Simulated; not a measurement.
Reactions of `[CH3][Zn][N]([SiH3])[SiH3]`.

Calculated with an electronic-structure code (gas phase, PBE0-D4/def2-TZVP geometries, no zero-point term in ΔE). CCSD(T)/CBS adds triple-zeta CCSD(T) − MP2 to the extrapolated MP2 energy (def2 sets, frozen cores). This one scheme is used for every species. def2 core potentials past Kr. For Br, Te outer-core shells are correlated without core-valence functions, which leaves a few kJ/mol of doubt a bond. Scalar relativity is left out up to krypton. Each species was taken in one conformer, which may not be the lowest.

```
                                                                                   reaction  CCSD(T)/CBS(def2) (kJ/mol)
                   `[CH3][Zn][N]([SiH3])[SiH3]` + H₂Te → `[CH3][Zn][TeH]` + `[SiH3]N[SiH3]`                           ?
          `[CH3][Zn][N]([SiH3])[SiH3]` + `[SiH3]S` → `[CH3][Zn][S][SiH3]` + `[SiH3]N[SiH3]`                           ?
                     `[CH3][Zn][N]([SiH3])[SiH3]` + HBr → `[CH3][Zn][Br]` + `[SiH3]N[SiH3]`                        -111
                      `[CH3][Zn][N]([SiH3])[SiH3]` + H–F → `[CH3][Zn][F]` + `[SiH3]N[SiH3]`                         -34
`[CH3][Zn][N]([SiH3])[SiH3]` + `C[Si](C)(C)O` → `[CH3][Zn][O][Si](C)(C)C` + `[SiH3]N[SiH3]`                         -22
                 `[CH3][Zn][N]([SiH3])[SiH3]` + CH₃SH → `[CH3][Zn][CH2]S` + `[SiH3]N[SiH3]`                          71
```

Q: Fill in the missing values. (An estimate is asked.)

A: The calculation gave: `[CH3][Zn][N]([SiH3])[SiH3]` + H₂Te → `[CH3][Zn][TeH]` + `[SiH3]N[SiH3]`: -76.7 kJ/mol; `[CH3][Zn][N]([SiH3])[SiH3]` + `[SiH3]S` → `[CH3][Zn][S][SiH3]` + `[SiH3]N[SiH3]`: -59.2 kJ/mol.

Largest T1 diagnostic: 0.016, for `[CH3][Zn][F]`.

Wall-clock times of runs on species here (2 to 19 atoms): PBE0-D4/def2-TZVP relaxation (14 runs), 0.76 to 63 s each on 2 to 4 threads, plus one NVIDIA H100 GPU for 3 of the runs; PBE0-D4/def2-TZVP vibrational analysis (12 runs), 1.2 s to 2.8 min each on 2 to 4 threads, plus one NVIDIA H100 GPU for 2 of the runs. They ran on various AMD EPYC, Arm Neoverse and Intel Xeon processors (where recorded). Some hosts and some GPUs were shared with other jobs. The program was a development build.
